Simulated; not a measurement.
Reactions of H5O2SSbSi, SMILES `[OH][Sb]([OH])[SiH2]S`.

Computed with an electronic-structure code on PBE0-D4/def2-TZVP structures; ΔE is electronic, products minus reactants. CBS: MP2 limit from def2 TZ/QZ plus the TZ coupled-cluster correction, frozen cores. This one scheme is used for every species, atoms too. DFT in def2-TZVPP. B3LYP here is the variant with VWN-RPA as its local correlation; programs differ in this. Open shells (•) are unrestricted, without spin–orbit coupling. Spin–orbit coupling would lower the free atoms: a little for O, S, Si. def2 core potentials past Kr. Bonds to Sb, Sn, Te are less sure, by a few kJ/mol each and by 10 to 20 or more in all where they break to atoms, as the def2 sets lack core-valence functions. Each species was taken in one conformer, which may not be the lowest.

```
                                                                        reaction  PBE0-D4 (kJ/mol)  B3LYP-D4 (kJ/mol)  r2SCAN-D4 (kJ/mol)  MP2/CBS(def2) (kJ/mol)  CCSD(T)/CBS(def2) (kJ/mol)
        `[OH][Sb]([OH])[SiH2]S` + `N[SiH3]` → `[SiH3]N[SiH2]S` + `[OH][SbH][OH]`               -23                -30                 -30                     -34                         -35
                      `[OH][Sb]([OH])[SiH2]S` + H₂ → `[OH][SbH][OH]` + `[SiH3]S`                23                 21                  21                      26                          17
              `[OH][Sb]([OH])[SiH2]S` + `OCF` → `OC(F)[SiH2]S` + `[OH][SbH][OH]`                59                 56                  52                      59                          55
                            `[OH][Sb]([OH])[SiH2]S` → `[OH][SbH][OH]` + `[SiH]S`               209                193                 208                     216                         197
        `[OH][Sb]([OH])[SiH2]S` + `[SiH3]S` → `[SiH3]S[SiH2]S` + `[OH][SbH][OH]`               -29                -28                 -33                     -38                         -34
`[OH][Sb]([OH])[SiH2]S` + `[CH3][SnH3]` → `[CH3][SnH2][SiH2]S` + `[OH][SbH][OH]`                 9                 11                   9                       4                           4
               `[OH][Sb]([OH])[SiH2]S` + H₂Te → `S[SiH2][TeH]` + `[OH][SbH][OH]`               -23                -20                 -25                     -35                         -29
                          `[OH][Sb]([OH])[SiH2]S` → 5 H• + 2 O• + S• + Sb• + Si•              3049               3084                3091                    3159                        3114
                `[OH][Sb]([OH])[SiH2]S` + `OCS` → `OCS[SiH2]S` + `[OH][SbH][OH]`               -40                -39                 -45                     -45                         -41
```

Largest T1 diagnostic: 0.016, for `[SiH]S`.

Wall-clock times of runs on species here (2 to 12 atoms): PBE0-D4/def2-TZVPP single point (16 runs), 0.05 to 4.2 s each; B3LYP-D4/def2-TZVPP single point (16 runs), 0.1 to 6.5 s each; r2SCAN-D4/def2-TZVPP single point (16 runs), 0.2 to 6.5 s each; PBE0-D4/def2-TZVP relaxation (16 runs), 0.15 to 81 s each; CCSD(T)/def2-TZVPP single point (16 runs), 0.1 s to 4 min each; PBE0-D4/def2-TZVP vibrational analysis (11 runs), 0.15 s to 3.5 min each. They ran on 2 to 4 threads of various Arm Neoverse and Intel Xeon processors (where recorded). Some hosts were shared, so the times are rough. The program was a development build.
